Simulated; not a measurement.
Polarisability of neutral seaborgium, [Rn] 5f14 6d4 7s2, at imaginary frequency. Method: scalar-relativistic Kohn-Sham, LB94 model potential, spin-polarised, spherical densities, finite nucleus; open shells are filled with parallel spins first (spin-orbit coupling, left out, can overturn this in heavy ions); Fermi nuclear charge, rms radius 5.97 fm (estimated from 0.836 A^(1/3) + 0.57 fm); computed with a radial shooting solver on a logarithmic mesh with Libxc functionals. Response by self-consistent Sternheimer equations with the Hartree and adiabatic LDA kernel, the relativistic mass of each level held fixed and spin-orbit coupling left out.

w (hartree)  alpha1(iw) (bohr^3)
0.00266                    50.82
0.0143                     50.65
0.0360                     49.73
0.0697                     47.13
0.118                      42.16
0.186                      35.08
0.280                      27.05
0.413                      19.44
0.605                      13.16
0.892                      8.470
1.35                       5.172
2.12                       2.937
3.59                       1.474
6.94                      0.5780
17.5                      0.1307

Static values: alpha1 = 50.82 bohr^3 (7.531 angstrom^3; uncoupled 103.4). C6 = 624.9, triple-dipole C9 = 21560 atomic units. One-pole (London) frequency 4 C6 / (3 alpha1^2) = 0.323 hartree, against 0.315 for minus the highest occupied eigenvalue. Recommended static value: 40 bohr^3 (Schwerdtfeger and Nagle, 2023 table).

Timing: the calculation behind this took 5.2 s on one thread (processor not recorded).
